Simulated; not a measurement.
Sr XXXIII, 6 electrons, occupied as [He] 2s2 2p2 (the NIST ground configuration).

Calculated with a radial shooting solver on a logarithmic mesh with Libxc functionals: non-relativistic Kohn-Sham, Wu-Cohen GGA, spin-polarised, spherical densities, point nucleus; open shells are filled with parallel spins first (spin-orbit coupling, left out, can overturn this in heavy ions); relativity is left out, which matters for an element this heavy.

Energy parts (eV):
part                       energy
total                  -55629.052
kinetic                 55624.081
electron-nucleus      -114478.837
Hartree                  4310.005
exchange-correlation    -1084.301

Orbitals (lengths in bohr, moments of r in powers of bohr; r(90%) holds 90 % of the orbital's charge):
\begin{tabular}{lrrrr}
orbital & occ. & eigenvalue (eV) & r(90%) & <r^4> \\ \hline
1s up & 1 & -17910.95 & 0.0712 & 0.00001164 \\
1s down & 1 & -17891.69 & 0.0712 & 0.00001158 \\
2s up & 1 & -4020.904 & 0.255 & 0.001755 \\
2s down & 1 & -3989.430 & 0.256 & 0.001782 \\
2p up & 2 & -3912.471 & 0.228 & 0.001109 \\
2p down & 0 & -3873.415 & 0.229 & 0.001133 \\
\end{tabular}

The highest occupied level is 2p up at -3912.5 eV. Virial ratio -V/T = 2.00009. Summed over all electrons, <r^2> = 0.1181 bohr^2, which gives a Langevin (diamagnetic) susceptibility term of -0.0935 x 10^-6 cm^3/mol. The electron density at the nucleus is 3.8e+04 e/bohr^3. The spin density at the nucleus is -6.03 e/bohr^3 (1s -27.73, 2s 21.70). Spin moment in Bohr magnetons: 2. For comparison, the ionisation energy in NIST's Atomic Spectra Database is 4053 eV (semi-empirical). In exact Kohn-Sham theory the highest level is minus the ionisation energy, but local and semilocal functionals leave it too shallow, through self-interaction and a potential that decays too fast; potentials with the right tail come closer. The density falls to 0.001 e/bohr^3 at r = 0.56 bohr.

The run behind this needed 0.08 s of wall time on one thread (processor not recorded).
